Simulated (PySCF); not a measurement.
CH₃BO, SMILES [BH3-]C#[O+]. Atoms are numbered in the order given.

```xyz
6

B      0.0000     0.0000    -1.3356
H      1.0104     0.5834    -1.6430
H     -1.0104     0.5834    -1.6430
H      0.0000    -1.1667    -1.6430
C      0.0000     0.0000     0.1841
O      0.0000     0.0000     1.3128
```
Charge 0, spin multiplicity 1.

Geometry optimised at B3LYP-D3(BJ)/def2-TZVP.

These are PySCF with B3LYP/def2-TZVPD values and carry that method's errors.

Mulliken values depend strongly on the basis, most of all with diffuse functions as here. Atomic charges (e):

| atom | IAO | meta-Löwdin | Mulliken |
|---|---|---|---|
| B1 | -0.53 | -0.56 | -0.12 |
| H2 | 0.05 | 0.05 | -0.04 |
| H3 | 0.05 | 0.05 | -0.04 |
| H4 | 0.05 | 0.05 | -0.04 |
| C5 | 0.54 | 0.55 | 0.42 |
| O6 | -0.17 | -0.15 | -0.19 |
